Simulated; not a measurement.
Reactions of CH₃CdCl (`[CH3][Cd][Cl]`).

Program: an electronic-structure code. Geometries: PBE0-D4/def2-TZVP. ΔE: electronic, gas phase. CBS: MP2 limit from def2 TZ/QZ plus the TZ coupled-cluster correction, frozen cores. This one scheme is used for every species. Double bonds are as drawn, so ΔE can hold a change between cis and trans. Elements past krypton have def2 core potentials. For Br, Cd outer-core shells are correlated without core-valence functions, which leaves a few kJ/mol of doubt a bond. Scalar relativity is left out up to krypton. Each species was taken in one conformer, which may not be the lowest.

(1) Order these by ΔE at CCSD(T)/CBS, lowest first. (Best estimate.)
A. `[CH3][Cd][Cl]` + `O[Si](F)(Cl)Br` → `[Cl][Cd][Br]` + `C[Si](O)(F)Cl`
B. `[CH3][Cd][Cl]` + `FC(F)(F)C1=CC(C(F)(F)F)=[O+][Al-]([F])([F])[O]1` → `[CH3][Cd][F]` + `FC(F)(F)C1=CC(C(F)(F)F)=[O+][Al-]([F])([Cl])[O]1`
C. `[CH3][Cd][Cl]` + H₂O → `[CH3][Cd][OH]` + HCl
D. `[CH3][Cd][Cl]` + `C[O][Zn][F]` → `C[O][Cd][Cl]` + `[CH3][Zn][F]`
E. `[CH3][Cd][Cl]` + `C/N=C(/O)Cl` → `[OH][Cd][Cl]` + `C/N=C(/C)Cl`
F. `[CH3][Cd][Cl]` + `O[SiH3]` → `[SiH3][O][Cd][Cl]` + CH₄
G. `[CH3][Cd][Cl]` + H₂S → `[CH3][Cd][SH]` + HCl
H. `[CH3][Cd][Cl]` + NH₃ → `[CH3][Cd][NH2]` + HCl

Largest T1 diagnostic: 0.017, for `C[O][Zn][F]`.

Results:

(1) A (-78.3 kJ/mol), F (-35.8 kJ/mol), E (-27.8 kJ/mol), D (+24.4 kJ/mol), G (+39.2 kJ/mol), B (+105.8 kJ/mol), C (+121.9 kJ/mol), H (+145.4 kJ/mol).

Wall times of runs on species here (2 to 17 atoms): PBE0-D4/def2-TZVP relaxation (23 runs), 0.6 s to 6.3 min each on 2 to 11 threads, plus one NVIDIA H100 GPU for 2 of the runs; PBE0-D4/def2-TZVP vibrational analysis (20 runs), 0.8 s to 3.1 min each on 2 to 4 threads. They ran on various AMD EPYC, Arm Neoverse and Intel Xeon processors (where recorded). Some hosts were shared, so the times are rough. The program was a development build.
